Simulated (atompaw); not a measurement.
Building the PAW (atompaw) potential for Ar (PBE, scalar-relativistic).

atompaw 4.2.0.5 was run on this input:

```
Ar 18
GGA-PBE scalarrelativistic loggrid 1500 logderivrange -4 5 226
3 3 0 0 0 0
0 0 0
c
c
v
c
v
2
1.35 1.10 1.20 1.15
y
1.4
n
y
-0.4
n
y
0.15
y
1.05
n
custom rrkj gramschmidtortho sinc
3 1 troulliermartins
1.35
1.35
1.35
1.35
1.25
1.25
PWSCFOUT
UPFDX 0.0125d0 UPFXMIN -7.d0 UPFZMESH 18.d0
END
```

Command:

```bash
atompaw < Ar.input > Ar.log
```

The program printed (summary file):

```
Completed calculations for Ar (AE)

 Exchange-correlation type: GGA, Perdew-Burke-Ernzerhof

 Radial integration grid is logarithmic
 r0 =   4.4816477E-04 h =   8.0669659E-03   n =      1500 rmax =   8.0000000E+01

 Scalar relativistic calculation

 AEatom converged in  32 iterations
   nz     =  18.00
   delta  =       9.167536679170E-17

 All Electron Orbital energies:
  n  l      occupancy      energy
  1  0      2.0000000E+00 -2.2934201E+02
  2  0      2.0000000E+00 -2.1828401E+01
  3  0      2.0000000E+00 -1.7850570E+00
  2  1      6.0000000E+00 -1.6896306E+01
  3  1      6.0000000E+00 -7.5482734E-01

 Total energy
   Total                    :    -1058.45974942553039

 ---
 Completed calculations for Ar (SC)

 Exchange-correlation type: GGA, Perdew-Burke-Ernzerhof

 Radial integration grid is logarithmic
 r0 =   4.4816477E-04 h =   8.0669659E-03   n =      1500 rmax =   8.0000000E+01

 Scalar relativistic calculation

 SCatom converged in   3 iterations
   nz     =  18.00
   delta  =       6.029616136051E-17

 Valence Electron Orbital energies:
  n  l      occupancy      energy
   3  0      2.0000000E+00 -1.7850570E+00
   3  1      6.0000000E+00 -7.5482734E-01

 Total energy
   Total                    :    -1058.45974942397265
   Valence                  :      -95.08094913766111

 PAW parameters:
       lmax =            2
         rc =    1.3496097707156829
        irc =          994
   rc_shape =    1.1030368423527386
    rc_vloc =    1.2054323099404671
    rc_core =    1.1577611927967197
   Vloc: Norm-conserving Troullier-Martins with l= 3;e=   1.0000E+00
   Projector type: RRKJ pseudization + Gram-Schmidt ortho.
   Sinc^2 compensation charge shape zeroed at   1.1030E+00

 Number of basis functions     6
 No.   n  nodes  l      Energy         Cp coeff         Occ
  1    3    2    0   -0.1785057E+01  0.1000000E+01  0.2000000E+01
  2  999    3    0    0.1400000E+01  0.1014330E-01  0.0000000E+00
  3    3    1    1   -0.7548273E+00  0.1000000E+01  0.6000000E+01
  4  999    2    1   -0.4000000E+00  0.2535640E-03  0.0000000E+00
  5  999    0    2    0.1500000E+00  0.1000000E+01  0.0000000E+00
  6  999    1    2    0.1050000E+01 -0.6734575E-02  0.0000000E+00

 Eigenvalues of overlap operator (in the basis of projectors):
    1        8.82923508E-02
    2        6.61348886E-01
    3        1.09321231E+00
    4        3.09240655E+00
    5        4.72309049E+00
    6        6.16119500E+01

 Orbital leakage outside PAW augmentation regions
   orb  is_core?  %out_of_sphere
   1 0    T          -0.00
   2 0    T           0.03
   3 0    F          48.81
   2 1    T           0.05
   3 1    F          62.14

 Summary of PAW energies
   Total valence energy     :    -95.08104448796851
   Smooth energy            :     55.70326559849588
   One center               :   -150.78431008646439
   Smooth kinetic           :     17.13844411994188
   Vloc energy              :     -1.44529647678795
   Smooth exch-corr         :     -8.87436496568199
   One-center xc            :    -52.75586513079951

  Detected negative values for pseudo core + nhat
    which may cause trouble
  Please try reducing rc_core and or adjusting compensation charge shape
```

The run took about 1 s on one core of a shared server CPU.
